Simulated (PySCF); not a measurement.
## How exact exchange moves a shielding

Molecule: `[GeH2]([PH2])[CH2]CCl`, C$_{2}$H$_{8}$ClGeP.

Molfile (atoms numbered from 1):
```
C2H8ClGeP
     RDKit          3D

 13 12  0  0  0  0  0  0  0  0999 V2000
    1.9718    1.0063   -0.5840 P   0  0  0  0  0  0  0  0  0  0  0  0
    0.7834   -0.9283   -0.0493 Ge  0  0  0  0  0  4  0  0  0  0  0  0
   -0.9696   -0.3618    0.6503 C   0  0  0  0  0  0  0  0  0  0  0  0
   -1.6419    0.7303   -0.1516 C   0  0  0  0  0  0  0  0  0  0  0  0
   -1.9643    0.2125   -1.8375 Cl  0  0  0  0  0  0  0  0  0  0  0  0
    2.4861    1.1718    0.7400 H   0  0  0  0  0  0  0  0  0  0  0  0
    3.1224    0.2868   -1.0313 H   0  0  0  0  0  0  0  0  0  0  0  0
    1.4972   -1.7587    1.0390 H   0  0  0  0  0  0  0  0  0  0  0  0
    0.6439   -1.7813   -1.3206 H   0  0  0  0  0  0  0  0  0  0  0  0
   -1.6216   -1.2478    0.7127 H   0  0  0  0  0  0  0  0  0  0  0  0
   -0.8139   -0.0019    1.6816 H   0  0  0  0  0  0  0  0  0  0  0  0
   -2.6130    1.0167    0.2770 H   0  0  0  0  0  0  0  0  0  0  0  0
   -1.0144    1.6312   -0.2221 H   0  0  0  0  0  0  0  0  0  0  0  0
  1  2  1  0
  2  3  1  0
  3  4  1  0
  4  5  1  0
  1  6  1  0
  1  7  1  0
  2  8  1  0
  2  9  1  0
  3 10  1  0
  3 11  1  0
  4 12  1  0
  4 13  1  0
M  END
```

GIAO shieldings (ppm, equivalent atoms averaged) in PySCF 2.14 on the PBE0-D3(BJ)/def2-SVP geometry, basis pcSseg-1, gas phase, non-relativistic:

```csv
functional,exact exchange (%),σ(Ge2),σ(C4),σ(C3),σ(Cl5)
BLYP,0,1394.3,123.7,152.4,798.2
BP86,0,1415.7,129.2,158.1,813.0
PBE,0,1423.3,129.9,158.8,812.2
PBE0,25,1484.8,136.7,165.9,845.1
mPW1PW91,25,1476.8,135.6,164.9,843.5
BHandHLYP,50,1519.5,137.2,166.6,862.3
HF,100,1632.7,148.5,178.0,916.2
```

Problem. Fit each shielding as a line in the percentage of exact exchange.

Solution. σ(Ge2) = 1415.4 + 2.20 x (rms 10.7 ppm); σ(C4) = 128.6 + 0.20 x (rms 2.4 ppm); σ(C3) = 157.5 + 0.21 x (rms 2.5 ppm); σ(Cl5) = 810.7 + 1.08 x (rms 6.1 ppm). The functionals also differ in their semilocal parts, which the line can't hold; Hartree–Fock has no correlation at all.

Problem. What does the line predict for B3LYP (20 %), and what does the run give?

Solution. σ(Ge2): 1459.4 predicted, 1445.7 computed; σ(C4): 132.6 predicted, 129.7 computed; σ(C3): 161.7 predicted, 158.8 computed; σ(Cl5): 832.3 predicted, 826.3 computed ppm.

Timing: 8 timed runs behind this (inputs of 13 atoms) took 11 to 26 s of wall time each (median 19 s), on one thread of Arm Neoverse V1. Among them: HF/pcSseg-1 NMR shielding, 11 s; BHandHLYP/pcSseg-1 NMR shielding, 18 s; mPW1PW91/pcSseg-1 NMR shielding, 19 s; B3LYP/pcSseg-1 NMR shielding, 19 s; BP86/pcSseg-1 NMR shielding, 25 s; BLYP/pcSseg-1 NMR shielding, 26 s. This isn't a like-for-like benchmark. The hosts were shared with other jobs, which can slow a run.
